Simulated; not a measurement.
Species: C6H18InN3, SMILES `C[N](C)[In]([N](C)C)[N](C)C` (charge 0, multiplicity 1).

### Question
Give a relaxed geometry from the program with PBE0-D3(BJ)/def2-SVP.

### Answer
One answer among several that fit: the end point of this relaxation, one of several conformers (outside a Z-matrix the atoms follow the SMILES, hydrogens last).
Z-matrix (Å, degrees):
```
In
N 1 2.0322
C 2 1.4351 1 123.08
H 3 1.1012 2 111.43 1 8.41
H 3 1.1111 4 107.12 2 -122.70
H 3 1.1120 4 106.98 5 -113.75
C 2 1.4352 3 113.71 4 179.94
H 7 1.1012 2 111.35 3 177.99
H 7 1.1109 8 106.85 2 122.11
H 7 1.1123 8 107.33 9 113.78
N 1 2.0322 2 119.90 3 -29.85
C 11 1.4351 1 123.09 2 156.10
H 12 1.1012 11 111.43 1 8.51
H 12 1.1111 13 107.12 11 -122.69
H 12 1.1120 13 106.98 14 -113.75
C 11 1.4353 12 113.71 13 179.96
H 16 1.1012 11 111.35 12 178.00
H 16 1.1109 17 106.85 11 122.11
H 16 1.1123 17 107.33 18 113.78
N 1 2.0322 2 119.90 3 156.12
C 20 1.4352 1 123.07 2 -29.90
H 21 1.1012 20 111.43 1 8.61
H 21 1.1111 22 107.12 20 -122.69
H 21 1.1120 22 106.98 23 -113.75
C 20 1.4352 21 113.71 22 179.97
H 25 1.1012 20 111.35 21 177.96
H 25 1.1109 26 106.85 20 122.10
H 25 1.1123 26 107.33 27 113.78
```
